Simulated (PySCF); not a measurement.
MgFBr, SMILES [Mg]([Br])[F]. Atoms are numbered in the order given.

```xyz
3

Mg     0.0000     0.0000    -1.1686
F      0.0000     0.0000    -2.9133
Br     0.0000     0.0000     1.1498
```
Charge 0, spin multiplicity 1.

Geometry optimised at PBE0-D3(BJ)/def2-TZVP.

Method: PySCF with ωB97X/def2-TZVPD.

Mulliken values depend strongly on the basis, most of all with diffuse functions as here. ESP charges are fitted to the potential on shells at 1.4 to 2.0 van der Waals radii. Atomic charges (e):

```tsv
atom	IAO	meta-Löwdin	ESP fit	Mulliken
Mg1	1.67	1.61	1.01	1.05
F2	-0.89	-0.86	-0.57	-0.66
Br3	-0.78	-0.75	-0.44	-0.40
```
